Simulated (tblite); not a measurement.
Compound: C6H7O (doublet state).
Bonds: C1–C2, C2–C3 (aromatic), C3–C4 (aromatic), C4–C5 (aromatic), C5–C6, C5–O7 (aromatic), C2–O7 (aromatic). Hydrogens: H8, H9, H10 on C1; H11 on C4; H12, H13, H14 on C6.
Bond orders are those of one Lewis drawing.

Computed with GFN2-xTB (tblite), gas phase: L-BFGS steps from a force-field or distance-geometry start until the largest atomic force falls under 0.01 eV/Å.

At the end of the run (lengths in Å): C2–C3 1.351, C3–C4 1.408, C4–H11 1.069, C2–O7 1.367, C5–O7 1.358, C6–H12 1.086, C1–H9 1.086, C2–C3–C4 109.4°, C3–C2–O7 107.8°, C4–C5–C6 131.3°, C1–C2–O7 119.0°.

**Question.** These geometries were met on the way; a selection of coordinates is given. Order them by energy above the end point, lowest first.
A. C2–C3 1.352, C3–C4 1.410, C4–H11 1.069, C2–O7 1.366, C5–O7 1.357, C6–H12 1.085, C1–H9 1.085, C2–C3–C4 109.5°, C3–C2–O7 107.6°, C4–C5–C6 132.1°, C1–C2–O7 118.6°
B. C2–C3 1.346, C3–C4 1.413, C4–H11 1.073, C2–O7 1.365, C5–O7 1.354, C6–H12 1.083, C1–H9 1.085, C2–C3–C4 108.1°, C3–C2–O7 109.4°, C4–C5–C6 133.2°, C1–C2–O7 116.5°
C. C2–C3 1.352, C3–C4 1.407, C4–H11 1.069, C2–O7 1.366, C5–O7 1.354, C6–H12 1.083, C1–H9 1.083, C2–C3–C4 109.0°, C3–C2–O7 108.0°, C4–C5–C6 133.2°, C1–C2–O7 117.2°
D. C2–C3 1.378, C3–C4 1.426, C4–H11 1.081, C2–O7 1.355, C5–O7 1.367, C6–H12 1.094, C1–H9 1.093, C2–C3–C4 105.5°, C3–C2–O7 110.9°, C4–C5–C6 133.8°, C1–C2–O7 116.7°
E. C2–C3 1.351, C3–C4 1.410, C4–H11 1.070, C2–O7 1.367, C5–O7 1.357, C6–H12 1.085, C1–H9 1.086, C2–C3–C4 109.4°, C3–C2–O7 107.7°, C4–C5–C6 132.7°, C1–C2–O7 117.4°

**Answer.** A (0.002 eV), E (0.006 eV), C (0.012 eV), B (0.022 eV), D (0.078 eV).

```json
{"step": "13", "E above end (eV)": "0.002", "rms distance from the end, all atoms (Å)": "0.011", "largest force (eV/Å)": "0.096", "rms shift of all bonds from the end (Å)": "0.001"}
{"step": "7", "E above end (eV)": "0.006", "rms distance from the end, all atoms (Å)": "0.037", "largest force (eV/Å)": "0.053", "rms shift of all bonds from the end (Å)": "0.001"}
{"step": "2", "E above end (eV)": "0.012", "rms distance from the end, all atoms (Å)": "0.042", "largest force (eV/Å)": "0.225", "rms shift of all bonds from the end (Å)": "0.003"}
{"step": "1", "E above end (eV)": "0.022", "rms distance from the end, all atoms (Å)": "0.043", "largest force (eV/Å)": "0.725", "rms shift of all bonds from the end (Å)": "0.004"}
{"step": "0", "E above end (eV)": "0.078", "rms distance from the end, all atoms (Å)": "0.046", "largest force (eV/Å)": "2.070", "rms shift of all bonds from the end (Å)": "0.011"}
```

Rows stand in the order of the answer.

The GFN2-xTB geometry optimisation behind this (14 atoms in its input) took 0.1 s of wall time on one thread of Arm Neoverse V1, with a peak memory of 0.16 GiB. The host was shared with other jobs, which can slow a run.
